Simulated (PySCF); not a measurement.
A PySCF script (with the pyscf-properties extension) for the NMR shieldings of SMILES [GaH]([CH]=C)[CH2]/C(F)=C\Cl, C5H7ClFGa, on a GFN2-xTB geometry:

```python
import basis_set_exchange as bse
import numpy as np
from pyscf import gto, dft
from pyscf.prop import nmr

atoms = """
C    -2.290037   -0.271953   -1.644504
C    -2.361128   -0.072007   -0.331300
Ga   -0.702802    0.208002    0.775895
C     1.013278    1.050484   -0.031720
C     2.097344    0.263388    0.575824
F     3.235753    0.916112    0.889211
C     2.044387   -1.035669    0.869047
Cl    0.572831   -1.864443    0.540960
H    -1.339295   -0.276712   -2.165469
H    -3.158768   -0.439340   -2.268664
H    -3.349933   -0.072551    0.125970
H    -0.814728    0.230581    2.348940
H     1.217175    2.114977    0.106647
H     0.990346    0.869208   -1.116655
H     2.841165   -1.612088    1.303907
"""
names = dict.fromkeys(["C", "Ga", "F", "Cl", "H"], "pcSseg-1")
basis = {el: gto.basis.parse(bse.get_basis(n, elements=[el], fmt="nwchem")) for el, n in names.items()}
mol = gto.M(atom=atoms, basis=basis, charge=0, verbose=0)
mf = dft.RKS(mol, xc="PBE0")
mf.grids.level = 2
mf.grids.alignment = dft.numint.BLKSIZE   # the property module wants whole blocks of grid points
mf.conv_tol = 1e-9
mf.kernel()

calc = nmr.RKS(mf)   # GIAO
C = mf.mo_coeff
Co = C[:, mf.mo_occ > 0]
resp = mf.gen_response(singlet=True, hermi=2)
def vind(x):   # induced exchange potential for any number of trial vectors
    d = np.einsum("pi,xij,qj->xpq", C, 2 * x.reshape(-1, C.shape[1], Co.shape[1]), Co, optimize=True)
    return np.einsum("xpq,pi,qj->xij", resp(d - d.transpose(0, 2, 1)), C, Co, optimize=True).ravel()
mo1, _ = nmr.rhf.solve_mo1(calc, with_cphf=vind)
sigma = calc.kernel(mo1)
for i, s in enumerate(sigma):   # ppm
    w = np.linalg.eigvalsh((s + s.T) / 2)
    print("%2d %-2s iso %8.1f  s11 %8.1f  s22 %8.1f  s33 %8.1f" % (i, mol.atom_pure_symbol(i), w.mean(), *w))
```

**Question.** Give the expected output.

**Answer.** 
```
 0 C  iso     41.4  s11    -86.4  s22     51.0  s33    159.5
 1 C  iso     33.7  s11    -87.2  s22     17.9  s33    170.5
 2 Ga iso   1365.9  s11   1337.9  s22   1352.5  s33   1407.4
 3 C  iso    168.8  s11    145.4  s22    163.8  s33    197.3
 4 C  iso     -0.2  s11   -105.9  s22     42.0  s33     63.3
 5 F  iso    254.7  s11    149.1  s22    266.5  s33    348.7
 6 C  iso     82.5  s11      3.3  s22    107.0  s33    137.3
 7 Cl iso    841.0  s11    732.4  s22    766.6  s33   1024.0
 8 H  iso     25.2  s11     21.5  s22     23.6  s33     30.6
 9 H  iso     24.9  s11     22.1  s22     24.0  s33     28.5
10 H  iso     24.7  s11     22.7  s22     24.2  s33     27.1
11 H  iso     26.2  s11     20.3  s22     21.9  s33     36.3
12 H  iso     30.2  s11     25.5  s22     27.8  s33     37.2
13 H  iso     29.0  s11     25.6  s22     26.9  s33     34.6
14 H  iso     25.8  s11     21.3  s22     26.8  s33     29.4
```

These numbers come from an equivalent density-fitted implementation of the same equations, which agrees with the script to about 0.01 ppm for H and up to a few tenths of a ppm for heavy atoms, so last digits may differ.

Relativistic effects, spin–orbit coupling among them, are left out; they matter for Ga and for the light atoms bonded to it.

Size and cost of the density-fitted run: 202 basis functions, 43 s wall time on 1 thread of an Arm Neoverse V2, shared host; peak memory 1 GiB.
